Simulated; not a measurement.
Species: Pu4+. Configuration: [Rn] 5f4. All-electron calculation, non-relativistic Kohn-Sham, PBE, spin-polarised, spherical densities, point nucleus; open shells are filled with parallel spins first (spin-orbit coupling, left out, can overturn this in heavy ions); relativity is left out, which matters for an element this heavy. Program: a radial shooting solver on a logarithmic mesh with Libxc functionals.

Local quantities along the radius. ELF = 1/(1 + alpha^2) is the electron localisation function; alpha = (tau - tau_W)/tau_unif compares the Pauli kinetic energy density with that of the uniform gas (summed over spins).

| r (bohr) | ELF | alpha |
|---|---|---|
| 0.0009718 | 0.999 | 0.02585 |
| 0.001317 | 0.999 | 0.02821 |
| 0.001771 | 0.999 | 0.03164 |
| 0.0024 | 0.999 | 0.03712 |
| 0.003253 | 0.998 | 0.04613 |
| 0.004373 | 0.996 | 0.06137 |
| 0.005926 | 0.992 | 0.09106 |
| 0.008032 | 0.977 | 0.1541 |
| 0.0108 | 0.919 | 0.2975 |
| 0.01464 | 0.702 | 0.6512 |
| 0.01968 | 0.396 | 1.235 |
| 0.02667 | 0.365 | 1.320 |
| 0.03614 | 0.602 | 0.8135 |
| 0.04859 | 0.704 | 0.6488 |
| 0.06585 | 0.509 | 0.9829 |
| 0.08925 | 0.404 | 1.214 |
| 0.12 | 0.639 | 0.7513 |
| 0.1626 | 0.555 | 0.8955 |
| 0.2186 | 0.342 | 1.386 |
| 0.2963 | 0.686 | 0.6769 |
| 0.4016 | 0.589 | 0.8347 |
| 0.5399 | 0.269 | 1.649 |
| 0.7317 | 0.691 | 0.6685 |
| 0.9838 | 0.487 | 1.026 |
| 1.333 | 0.376 | 1.288 |
| 1.807 | 0.700 | 0.6544 |
| 2.429 | 0.581 | 0.8484 |
| 3.293 | 0.100 | 2.996 |
| 4.462 | 0.001 | 28.00 |

On this mesh the ELF has minima near r = 0.023, 0.077, 0.22, 0.54, 1.1 bohr, which separate the shells, and maxima near 0.049 (0.70), 0.14 (0.67), 0.34 (0.72), 0.73 (0.69), 2.1 (0.70).

Self-consistent cycle (total energy in hartree, residual of the potential): 1: -26992.42707, 2e+01; 2: -27005.99411, 7e+00; 3: -27009.85124, 9e-01; 4: -27009.85459, 5e-01; 5: -27009.87981, 2e-02; 6: -27009.87990, 1e-02; 7: -27009.87991, 2e-03; 8: -27009.87991, 2e-04; 9: -27009.87991, 5e-05; 10: -27009.87991, 2e-05; 11: -27009.87991, 7e-06; 12: -27009.87991, 2e-07; 13: -27009.87991, 4e-08; 14: -27009.87991, 4e-09.

The run behind this needed 0.39 s on one thread (processor not recorded).
